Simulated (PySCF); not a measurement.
## Po⁺ (polonium, charge +1): TPSS calculation

Configuration: [Xe] 4f14 5d10 6s2 6p3, high-spin 4S determinant. All numbers are calculated (PySCF 2.14, scalar relativity through the core potential, in cc-pVTZ-PP with ECP60MDF).

```json
{"Total energy": "-237.4090 hartree", "One-electron energy": "-405.0798 hartree", "Hartree (Coulomb) energy": "185.6361 hartree", "Exchange-correlation energy": "-17.9653 hartree", "⟨S²⟩": "3.7515", "⟨L²⟩": "0.000", "Sum of ⟨r⟩": "31.13 bohr", "Sum of ⟨r²⟩": "55.87 bohr²", "Time after the integrals": "1.4 s of wall time on 1 thread of Neoverse-V1 (shared host)"}
```

```csv
shell,electrons,mean orbital energy (hartree),"rms radius, mean of both spins (bohr)"
5s α,1,-6.64534,0.870
5s β,1,-6.63632,0.870
5p α,3,-4.27403,0.986
5p β,3,-4.26696,0.986
5d α,5,-1.53478,1.26
5d β,5,-1.51920,1.26
6s α,1,-0.94681,2.15
6s β,1,-0.86764,2.15
6p α,3,-0.51049,2.78
```

Energies and moments cover only the electrons outside the core potential. Spin-orbit coupling, which splits the p, d and f shells strongly at this Z, is absent. Spin-orbit coupling is strong in this species (close to jj coupling), so the high-spin LS determinant is a model state, not a physical level.
